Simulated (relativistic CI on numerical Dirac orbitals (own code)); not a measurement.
**Pa XLIV: sensitivity of the levels to the model**

Base calculation: Dirac-Coulomb-Breit CI, orbitals from a KLI potential per configuration, a model potential for QED, unscaled Slater integrals.

Configurations in the expansion (outside the closed core [Ar] 3d10): 4s2.4p6.4d10.4f2, 4s2.4p6.4d9.4f3, 4s2.4p6.4d10.4f.5s, 4s2.4p5.4d10.4f3, 4s2.4p6.4d10.4f.5p, 4s2.4p6.4d10.5s2, 4s.4p6.4d10.4f3, 4s2.4p6.4d10.5s.5p, 4s2.4p6.4d10.4f.5d, 4s2.4p6.4d9.4f2.5s, 4s2.4p6.4d10.5p2, 4s2.4p6.4d10.5s.5d, 4s2.4p6.4d9.4f.5s2, 4s2.4p6.4d10.4f.5f, 4s2.4p6.4d9.4f2.5p, 4p6.4d10.4f4. Levels of other configurations are missing.

Variants: (1) P86 correlation estimate; (2) QED terms removed; (3) configuration mixing switched off. Shifts of the energy above 4s2.4p6.4d10.4f2 3H_4, in cm⁻¹, for the lowest level and the first level of each name with at least 55 % of one term (blank where a level changes its place among those of its configuration and J or its character, or is not in the variant):

```csv
Level,Base,Δ(1),Δ(2),Δ(3)
4s2.4p6.4d10.4f2 3H_4,0,0,0,0
4s2.4p6.4d10.4f2 3F_2,35093,+1,-13,+1733
4s2.4p6.4d10.4f2 3H_5,107089,0,-381,+27
4s2.4p6.4d10.4f2 3F_3,128236,+1,-380,+1148
4s2.4p6.4d10.4f2 3P_0,130711,+3,-40,+3620
4s2.4p6.4d10.4f2 3P_1,203836,+2,-378,+3919
4s2.4p6.4d10.4f2 3F_4,241956,0,-764,+572
4s2.4p6.4d10.4f2 1S_0,405182,+2,-718,+2480
4s2.4p6.4d9.4f3 5G°_2,2294776,+1174,+788,-1209
4s2.4p6.4d9.4f3 5D°_0,2375688,+1174,+710,-1651
```

At this charge energies of transitions that change n are usually good to better than 1 %, and those within a shell (Δn = 0) to a few per cent.

Ionisation energy from the two ground configurations alone: base 2054.13 eV; P86 correlation estimate 2056.3 eV. The NIST ASD value (theoretical) is 2060 eV.

LS names give the leading component of a level, which can be under half, so a name can repeat, a term be missing and a line seem to break the LS rules.

Cost: 4 timed runs behind this took 1.4 to 1.8 s of wall time each, on one thread (processor not recorded).
